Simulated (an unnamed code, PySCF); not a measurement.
CH₇FOSi₂, SMILES O[Si@@H](F)C[SiH3]. Atoms are numbered in the order given.

```xyz
12

O      0.2035    -1.5360     0.7093
Si     0.5374     0.0763     0.8576
F      2.1425     0.2732     1.0374
C     -0.0407     0.8825    -0.7023
Si    -1.6456     0.1706    -1.3950
H      0.3840    -2.1144     1.4553
H     -0.0711     0.6517     2.0875
H     -0.1715     1.9620    -0.5167
H      0.7482     0.7814    -1.4673
H     -2.6783     0.0783    -0.3173
H     -2.1757     1.0657    -2.4698
H     -1.4178    -1.1856    -1.9703
```

Geometry: PBE0-D3(BJ)/def2-SVP. The structure was generated by enumeration; whether it is a known compound was not checked. The values are those of a single conformer.

Two levels are set side by side: PBE-D3(BJ)/def2-SVP (unnamed code) and PBE0-D3(BJ)/def2-SVP (unnamed code). Each level has its own optimised geometry; the coordinates shown are those of the second. Frequencies come from the Hessian of PySCF at each geometry. Differences are taken from unrounded values.

| quantity | PBE0-D3(BJ) | PBE-D3(BJ) | PBE-D3(BJ) minus PBE0-D3(BJ) |
|---|---|---|---|
| mean bond length (Å) | 1.469 | 1.480 | 0.012 |
| bond O1–Si2 (Å) | 1.653 | 1.671 | 0.017 |
| bond Si2–F3 (Å) | 1.627 | 1.643 | 0.016 |
| bond Si2–C4 (Å) | 1.849 | 1.861 | 0.012 |
| bond C4–Si5 (Å) | 1.887 | 1.899 | 0.012 |
| bond O1–H6 (Å) | 0.961 | 0.972 | 0.011 |
| bond Si2–H7 (Å) | 1.488 | 1.500 | 0.012 |
| bond C4–H8 (Å) | 1.103 | 1.111 | 0.008 |
| bond C4–H9 (Å) | 1.104 | 1.111 | 0.008 |
| bond Si5–H10 (Å) | 1.495 | 1.505 | 0.010 |
| bond Si5–H11 (Å) | 1.496 | 1.506 | 0.011 |
| bond Si5–H12 (Å) | 1.491 | 1.501 | 0.010 |
| highest harmonic wavenumber (cm⁻¹) | 3943 | 3775 | -167 |
| mean harmonic wavenumber (cm⁻¹) | 1149 | 1111 | -37 |
| zero-point energy (kcal/mol) | 49.27 | 47.67 | -1.60 |

GGA bonds tend to be longer and softer than those of functionals with exact exchange. Differences between two approximate levels are no errors against the true value.
